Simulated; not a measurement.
Reactions of CH₈AlNOSi (`NCO[SiH2][AlH2]`).

Computed with an electronic-structure code on PBE0-D4/def2-TZVP structures; ΔE is electronic, products minus reactants. CCSD(T)/CBS adds triple-zeta CCSD(T) − MP2 to the extrapolated MP2 energy (def2 sets, frozen cores). This one scheme is used for every species. DFT in def2-TZVPP. One conformer a species, not always the lowest. Close contacts that the SMILES don't draw, and that count in the energies: H···Al 1.95 Å in `CB[NH][AlH2]`.

```csv
reaction,ωB97M-V (kcal/mol),PBE-D4 (kcal/mol),B97M-V (kcal/mol),HF/CBS(def2) (kcal/mol)
`NCO[SiH2][AlH2]` + H–F → `NCO[SiH2]F` + `[AlH3]`,-41.5,-33.5,-42.4,-47.2
`NCO[SiH2][AlH2]` → `[NH2][Al]([OH])[CH2][SiH3]`,-74.9,-68.6,-69.3,-69.6
`NCO[SiH2][AlH2]` + `CCCF` → `NCO[SiH2]F` + `CC[CH2][AlH2]`,-55.5,-48.4,-53.4,-55.3
`NCO[SiH2][AlH2]` + `NBO` → `OB[NH][AlH2]` + `NCO[SiH3]`,-24.2,-18.4,-22.9,-25.8
`NCO[SiH2][AlH2]` + `CBN` → `CB[NH][AlH2]` + `NCO[SiH3]`,-22.1,-17.3,-21.2,-20.6
`NCO[SiH2][AlH2]` + `C=C(F)BO` → `C=[C]([AlH2])BO` + `NCO[SiH2]F`,-55.4,-46.6,-53.0,-58.6
`NCO[SiH2][AlH2]` + H₂ → `NCO[SiH3]` + `[AlH3]`,-7.9,-2.1,-8.6,-14.3
`NCO[SiH2][AlH2]` + CH₄ → `C[SiH2]OCN` + `[AlH3]`,1.1,6.5,1.4,0.1
`NCO[SiH2][AlH2]` + `[NH2][AlH2]` → `NC[NH][AlH2]` + `O[SiH2][AlH2]`,1.0,1.1,1.6,1.4
`NCO[SiH2][AlH2]` + `OP[SiH3]` → `O[P]([AlH2])[SiH3]` + `NCO[SiH3]`,-13.7,-12.2,-13.3,-12.5
```

**Question.** Give the CCSD(T)/CBS values in the same order. (An estimate is asked.)

**Answer.** The calculation gave: -38.9, -75.6, -55.7, -23.5, -21.4, -56.5, -6.3, 2.6, 0.2, -13.3 kcal/mol.

Largest T1 diagnostic: 0.014, for `O[P]([AlH2])[SiH3]`.

Wall times of runs on species here (2 to 14 atoms): PBE-D4/def2-TZVPP single point (22 runs), 0.1 to 4.7 s each; B97M-V/def2-TZVPP single point (22 runs), 0.15 to 17 s each; PBE0-D4/def2-TZVP relaxation (22 runs), 0.15 to 71 s each; PBE0-D4/def2-TZVP vibrational analysis (22 runs), 0.15 s to 3.7 min each. They ran on 2 to 4 threads of various Arm Neoverse and Intel Xeon processors (where recorded). Some hosts were shared, so the times are rough. The program was a development build.
